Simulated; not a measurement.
Reactions of C$_{4}$H$_{10}$ (`CC(C)C`).

Isolated molecules relaxed with PBE0-D4/def2-TZVP; ΔE leaves out vibrations. CCSD(T)/CBS adds triple-zeta CCSD(T) − MP2 to the extrapolated MP2 energy (def2 sets, frozen cores). This one scheme is used for every species, atoms too. Open shells (•) are unrestricted, without spin–orbit coupling. Elements past krypton have def2 core potentials. For Ga, In outer-core shells are correlated without core-valence functions, so the limit isn't a true one: a few kJ/mol of doubt a bond, and 10 to 20 or more in all where bonds break to atoms. Scalar relativity is left out up to krypton. Each species was taken in one conformer, which may not be the lowest.

Task: Order these by ΔE at CCSD(T)/CBS, lowest first. (Estimate.)
A. `CC(C)C` + `[OH][In]([F])[F]` → `C[O][In]([F])[F]` + `CCC`
B. `CC(C)C` + `[OH][GaH][OH]` → `CC(C)[O][GaH][OH]` + CH₄
C. `CC(C)C` + `N[Si](F)(F)F` → `CN[Si](F)(F)F` + `CCC`
D. `CC(C)C` + `CCS` → `CCSC(C)C` + CH₄
E. `CC(C)C` + `[OH][In]([Cl])[Cl]` → `CC(C)[O][In]([Cl])[Cl]` + CH₄
F. `CC(C)C` + H• → `C[C](C)C`• + H₂

Result: F (-5.0 kcal/mol), D (-1.2 kcal/mol), E (+5.1 kcal/mol), B (+7.2 kcal/mol), C (+11.4 kcal/mol), A (+17.0 kcal/mol).

Largest T1 diagnostic: 0.018, for `[OH][In]([F])[F]`.

Wall-clock times of runs on species here: PBE0-D4/def2-TZVP vibrational analysis (12 runs), 0.15 s to 3 min each. They ran on 2 to 4 threads of various Arm Neoverse and Intel Xeon processors (where recorded). Some shared hosts; development build.
